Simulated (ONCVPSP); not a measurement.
## Building the ONCV potential for Lu (PBE, scalar-relativistic).

Lu, optimised norm-conserving Vanderbilt (ONCV), made with ONCVPSP 4.0.1 (PBE, scalar-relativistic). Core [Xe], reference 4f14 5d1 6s1 6p1. Waves: 6s: rc 2.50 bohr, ncon 5, nbas 8, qcut 3.4 1/bohr, 1 projector; 6p: rc 3.75 bohr, ncon 4, nbas 7, qcut 1.8 1/bohr, 2 projectors, debl 0.3 Ha; 5d: rc 2.10 bohr, ncon 4, nbas 9, qcut 4.5 1/bohr, 1 projector; 4f: rc 0.70 bohr, ncon 4, nbas 9, qcut 26.3 1/bohr, 1 projector. Local part: polynomial inside 0.65 bohr (lpopt 5, dvloc0 0 Ha). Core correction: none.

All-electron outer shells of the reference configuration (PBE, scalar-relativistic, ld1.x):

```tsv
shell	level (eV)	outermost node (bohr)	outermost maximum (bohr)
5s	-62.53	0.57	1.04
5p	-33.12	0.61	1.19
4f	-11.08	–	0.47
6s	-5.50	1.41	3.00
5d	-2.84	0.68	1.80
6p	-1.98	1.72	4.21
```

Question: Does the generator finish with these settings?

Answer: No. ONCVPSP 4.0.1 stopped with "ERROR pspot: first pseudo wave function has node, program will stop": the optimised pseudo-wave of the first projector has a node, so the radial equation cannot be inverted for a potential. It happened in the s channel.

The ONCVPSP run behind this lasted 0.41 s of wall time on one thread (processor not recorded).
